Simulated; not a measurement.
AlBH8OSi2 (`[AlH2][B]([SiH3])O[SiH3]`). Charge 0, multiplicity 1.

```xyz
13

Al    0.748    1.428   -0.974
B     0.295   -0.366    0.165
Si    1.614   -1.790    0.774
O    -1.032   -0.519    0.487
Si   -2.162    0.596    0.027
H     1.159    2.785   -0.242
H     0.749    1.411   -2.570
H     2.311   -2.342   -0.426
H     2.665   -1.142    1.612
H     1.035   -2.928    1.544
H    -3.160   -0.020   -0.873
H    -1.426    1.677   -0.738
H    -2.797    1.209    1.213
```

**Question.** What are the harmonic wavenumbers in cm⁻¹ at PBE0-D4/def2-TZVP (finite differences of forces, unscaled)? (Best estimate.)

**Answer.** Computed: 41, 89, 112, 121, 129, 206, 285, 296, 380, 398, 495, 562, 609, 709, 731, 740, 804, 848, 889, 909, 934, 936, 956, 1003, 1259, 1881, 1886, 2061, 2190, 2193, 2203, 2263, 2274.

**Question.** Is this a minimum?

**Answer.** Yes, all 33 modes are real.

**Question.** Give the ideal-gas thermochemistry at 298.15 K and 1 bar (rigid rotor, harmonic oscillator; point group Cs, symmetry number 1).

**Answer.** Zero-point energy 187.8 kJ/mol; H(298) − E = 216.2 kJ/mol; entropy 409.2 J/(mol·K), of which translation 168.4, rotation 120.4, vibration 120.4; G(298) − E = 94.2 kJ/mol. Modes under 100 cm⁻¹ are hindered rotations or soft bends, so the harmonic entropy is rough.

**Question.** And at 400, 500, 600, 800 and 1000 K?

**Answer.** 
```json
{"T (K)": "400", "H − E (kJ/mol)": "233.0", "S (J/mol/K)": "457.3", "G − E (kJ/mol)": "50.1"}
{"T (K)": "500", "H − E (kJ/mol)": "251.8", "S (J/mol/K)": "499.2", "G − E (kJ/mol)": "2.2"}
{"T (K)": "600", "H − E (kJ/mol)": "272.6", "S (J/mol/K)": "537.0", "G − E (kJ/mol)": "-49.6"}
{"T (K)": "800", "H − E (kJ/mol)": "318.4", "S (J/mol/K)": "602.8", "G − E (kJ/mol)": "-163.8"}
{"T (K)": "1000", "H − E (kJ/mol)": "368.5", "S (J/mol/K)": "658.6", "G − E (kJ/mol)": "-290.1"}
```

Wall-clock times of runs on this molecule (13 atoms): PBE0-D4/def2-TZVP relaxation, 61 s; PBE0-D4/def2-TZVP vibrational analysis, 2.2 min. They ran on 4 threads of Intel Xeon 6975P-C. The hosts were shared, and the program was a development build.
